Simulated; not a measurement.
The numbers below are computed, except where a source is named.
Species: Pa7+. Configuration: [Hg] 6p4. Level of theory: scalar-relativistic Kohn-Sham, SCAN, spin-polarised, spherical densities, finite nucleus; open shells are filled with parallel spins first (spin-orbit coupling, left out, can overturn this in heavy ions); meta-GGA in the generalised Kohn-Sham scheme; Fermi nuclear charge, rms radius 5.6995 fm (a radial shooting solver on a logarithmic mesh with Libxc functionals).

Normalised radial functions P(r) = r R(r), r in bohr:

```
   r/bohr * 5d up, o 6p up (the largest magnitude, 1.23, reaches the edge; | marks zero, & curves that meet)
 0.002709                             &
 0.003154                             &
 0.003642                             &
 0.004207                             *o
 0.004858                             *o
  0.00561                             *o
 0.006479                             *o
 0.007483                             *o
 0.008642                             *o
  0.01006                             * o
  0.01162                             * o
  0.01342                             * o
   0.0155                             |* o
   0.0179                             |* o
  0.02067                             |*  o
  0.02387                             | * o
  0.02757                             | * o
  0.03209                             |  *o
  0.03706                             |   &
   0.0428                             |  o *
  0.04943                             | o    *
  0.05709                             |o      *
  0.06593                            o|        *
  0.07614                          o  |         *
  0.08794                         o   |          *
   0.1024                        o    |         *
   0.1182                       o     |       *
   0.1365                         o   |    *
   0.1577                           o *
   0.1821                        *    |o
   0.2103                   *         |    o
   0.2429               *             |      o
   0.2805              *              |       o
   0.3266                *            |     o
   0.3771                     *       | o
   0.4356                         o   *
    0.503                    o        |        *
   0.5809                 o           |                 *
   0.6709                  o          |                       *
   0.7748                      o      |                          *
   0.8948                             o                         *
    1.042                             |        o             *
    1.203                             |               o *
    1.389                             |           *       o
    1.605                             |      *             o
    1.853                             |   *              o
     2.14                             | *           o
    2.472                             |*       o
    2.854                             *    o
    3.323                             * o
    3.838                             *o
    4.432                             &
    5.119                             &
```

5d up: eigenvalue -179.37 eV, 2 radial nodes at r = 0.159, 0.434 bohr, <r> = 0.894 bohr, 90 % of the charge inside 1.30 bohr. 6p up: eigenvalue -97.695 eV, 4 radial nodes at r = 0.0603, 0.172, 0.396, 0.896 bohr, <r> = 1.64 bohr, 90 % of the charge inside 2.30 bohr.

Timing: the calculation behind this needed 0.31 s on one thread (processor not recorded).
